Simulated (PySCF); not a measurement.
Ga(NH2)3 (GaH6N3), SMILES [NH2][Ga]([NH2])[NH2]. Atoms are numbered in the order given.

```xyz
10

Ga     0.0116     0.0021     0.0000
N     -0.0931     0.9148    -1.5977
H      0.2116     1.8914    -1.6206
H      0.2395     0.4417    -2.4419
N      0.0812    -1.8407     0.0000
H     -0.2633    -2.3276     0.8320
H     -0.2633    -2.3276    -0.8320
N     -0.0931     0.9148     1.5977
H      0.2395     0.4417     2.4419
H      0.2116     1.8914     1.6206
```
Charge 0, spin multiplicity 1.

Geometry: PBE-D3(BJ)/def2-SVP. The structure was generated by enumeration; whether it is a known compound was not checked. One conformer was computed; it need not be the lowest.

Method: PBE0/def2-TZVP in PySCF.

ESP charges are fitted to the potential on shells at 1.4 to 2.0 van der Waals radii. Atomic charges (e):

| atom | ESP fit | IAO | meta-Löwdin | Löwdin |
|---|---|---|---|---|
| Ga1 | 0.98 | 0.95 | 0.74 | 0.07 |
| N2 | -1.00 | -0.83 | -0.70 | -0.34 |
| H3 | 0.34 | 0.26 | 0.23 | 0.16 |
| H4 | 0.35 | 0.26 | 0.23 | 0.16 |
| N5 | -1.14 | -0.84 | -0.70 | -0.34 |
| H6 | 0.40 | 0.26 | 0.23 | 0.16 |
| H7 | 0.40 | 0.26 | 0.23 | 0.16 |
| N8 | -1.00 | -0.83 | -0.70 | -0.34 |
| H9 | 0.35 | 0.26 | 0.23 | 0.16 |
| H10 | 0.34 | 0.26 | 0.23 | 0.16 |
